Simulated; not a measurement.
Problem. Isoelectronic series with 12 electrons, each ion in its NIST ground configuration. Method: scalar-relativistic Kohn-Sham, PBE, spin-polarised, spherical densities, point nucleus; computed with a radial shooting solver on a logarithmic mesh with Libxc functionals. Total energies (hartree) and mean radii <r> (bohr):

ion,configuration,E (hartree),3s,2p
Mg,[Ne] 3s2,-200.27984,3.150,0.6894
Cl5+,[Ne] 3s2,-454.19581,1.310,0.4033
Ti10+,[Ne] 3s2,-815.77070,0.8644,0.2859
Co15+,[Ne] 3s2,-1286.19689,0.6479,0.2214
Rb25+,[Ne] 3s2,-2561.17138,0.4310,0.1521
Mo30+,[Ne] 3s2,-3370.75822,0.3684,0.1313
Ag35+,[Ne] 3s2,-4299.35314,0.3210,0.1153
Te40+,[Ne] 3s2,-5350.95007,0.2838,0.1027
La45+,[Ne] 3s2,-6530.2853,0.2538,0.09238
Sm50+,[Ne] 3s2,-7842.9649,0.2289,0.08385
Ho55+,[Ne] 3s2,-9295.6326,0.2079,0.07664
Hf60+,[Ne] 3s2,-10896.1928,0.1899,0.07046
Ir65+,[Ne] 3s2,-12654.1129,0.1743,0.06511
Pb70+,[Ne] 3s2,-14580.8403,0.1605,0.06041
Fr75+,[Ne] 3s2,-16690.3919,0.1482,0.05626
U80+,[Ne] 3s2,-19000.2135,0.1371,0.05255

Estimate the row of Ge20+ ([Ne] 3s2).

Solution. E (hartree) -1867.24362; 3s 0.5181; 2p 0.1804.

Timing: 17 timed runs behind this took 0.15 to 0.17 s of wall time each (median 0.16 s), on one thread (processor not recorded).
